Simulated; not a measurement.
Consider the ligand exchange at a Ge–N bond: `C[NH][GeH]([F])[F]` + `CCO` → `CC[O][GeH]([F])[F]` + CH₃NH₂.

Program: an electronic-structure code. Geometries: PBE0-D4/def2-TZVP. ΔE: electronic, gas phase. CBS: MP2 limit from def2 TZ/QZ plus the TZ coupled-cluster correction, frozen cores. DFT in def2-TZVPP. For Ge outer-core shells are correlated without core-valence functions, which leaves a few kJ/mol of doubt a bond. Scalar relativity is left out up to krypton. Each species was taken in one conformer, which may not be the lowest.

`C[NH][GeH]([F])[F]`:

Z-matrix (Å, degrees):
```
C
N 1 1.454
H 1 1.091 2 109.4
H 1 1.096 2 113.5 3 -120.7
H 1 1.093 2 110.0 3 117.5
Ge 2 1.791 1 122.0 3 37.9
H 2 1.008 1 113.9 3 -175.6
F 6 1.733 2 113.2 1 58.4
F 6 1.724 2 106.6 1 -52.7
H 6 1.523 2 114.8 1 -176.4
```

`CCO`:

```xyz
9

C    -0.813    0.414    0.033
C     0.310   -0.594   -0.072
O     1.549   -0.003   -0.406
H    -1.764   -0.084    0.242
H    -0.914    0.976   -0.898
H    -0.628    1.126    0.843
H     0.103   -1.309   -0.872
H     0.391   -1.170    0.861
H     1.765    0.644    0.270
```

`CC[O][GeH]([F])[F]`:

Z-matrix (Å, degrees):
```
C
C 1 1.507
H 1 1.091 2 110.4
H 1 1.092 2 110.6 3 -120.0
H 1 1.093 2 110.2 3 119.9
O 2 1.426 1 108.3 3 60.0
H 2 1.098 1 110.2 3 -179.4
H 2 1.096 1 110.5 3 -60.5
Ge 6 1.740 2 120.6 1 180.0
F 9 1.723 6 108.7 2 54.3
F 9 1.712 6 105.2 2 167.9
H 9 1.525 6 116.9 2 -69.3
```

CH₃NH₂:

```xyz
7

C    -0.287   -0.123   -0.474
N     0.190    0.056    0.886
H     0.383    0.251   -1.262
H    -1.250    0.381   -0.590
H    -0.460   -1.186   -0.661
H     0.347    1.035    1.083
H     1.077   -0.414    1.017
```

| level | ΔE (eV) |
| --- | --- |
| CAM-B3LYP-D4 | -0.17 |
| ωB97X-V | -0.17 |
| r2SCANh | -0.18 |
| LC-ωPBE | -0.13 |
| HF/def2-QZVPP | -0.24 |
| MP2/def2-QZVPP | -0.17 |
| HF/CBS(def2) | -0.24 |
| CCSD/CBS(def2) | -0.15 |

(1) What does CCSD(T)/CBS give? (An estimate is asked.)

Largest T1 diagnostic among the species: 0.012.

Answers

(1) The program gave: -0.15 eV. The listed levels differ from it by -0.02, -0.02, -0.03, 0.02, -0.09, -0.02, -0.09, 0.00 eV.

Leaving LDA and LC-ωPBE aside and taking each functional with its dispersion term where it has one, the values, not all of them listed here, spread over 0.09 eV, from B97M-V to PBE0-D4. LDA lies +0.05 eV from PBE without D4. In def2-TZVPP, CCSD(T) changes the Hartree–Fock value by +0.05 eV (the triples alone add −0.00 eV) and MP2 changes it by +0.05 eV.

CCSD(T)/CBS has its own doubt, a few kJ/mol and more with outer-core shells, so smaller differences from it don't rank the levels.

Wall times of runs on species here (7 to 12 atoms): CAM-B3LYP-D4/def2-TZVPP single point (4 runs), 1.4 to 16 s each on 2 to 4 threads, plus one NVIDIA H100 GPU for one of the runs; wB97X-V/def2-TZVPP single point (4 runs), 3.4 to 19 s each on 2 to 4 threads, plus one NVIDIA H100 GPU for one of the runs; MP2/def2-QZVPP single point (4 runs), 4.9 to 18 s each on 2 to 4 threads, plus one NVIDIA H100 GPU for one of the runs; PBE0-D4/def2-TZVP vibrational analysis (4 runs), 25 s to 2.6 min each on 2 to 4 threads, plus one NVIDIA H100 GPU for one of the runs. The processor was Intel Xeon Platinum 8581C (where recorded). Some hosts and some GPUs were shared, and the program was a development build.
